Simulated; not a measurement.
Db2+, 103 electrons, occupied as [Rn] 5f14 6d2 7s1 (the NIST ground configuration). Calculated with a radial shooting solver on a logarithmic mesh with Libxc functionals: Dirac Kohn-Sham, exchange-only B88, spin-unpolarised, spherical densities, point nucleus; open shells fill j = l - 1/2 first.

Radial electron density D(r) = 4 pi r^2 rho(r):

```
   r/bohr * D(r) (the largest magnitude, 210, reaches the edge; | marks zero)
0.0006531 |       *
0.0008922 |           *
 0.001219 |               *
 0.001665 |                     *
 0.002275 |                            *
 0.003108 |                                   *
 0.004246 |                                          *
 0.005801 |                                              *
 0.007925 |                                             *
  0.01083 |                                         *
  0.01479 |                                       *
  0.02021 |                                           *
   0.0276 |                                                   *
  0.03771 |                                                     *
  0.05152 |                                              *
  0.07038 |                                              *
  0.09616 |                                                      *
   0.1314 |                                            *
   0.1795 |                                    *
   0.2452 |                                         *
   0.3349 |                         *
   0.4576 |               *
   0.6251 |              *
    0.854 |         *
    1.167 |    *
    1.594 | *
    2.178 |*
    2.975 *
    4.064 *
    5.552 *
    7.585 *
```

D(r) has 5 maxima, at r = 0.00659, 0.0343, 0.0977, 0.234, 0.537 bohr, and minima at 0.0148, 0.0605, 0.170, 0.476 bohr, inside which lie 2.16, 10.71, 30.26, 63.81 electrons.

The calculation behind this took 0.25 s (wall time) on one thread (processor not recorded).
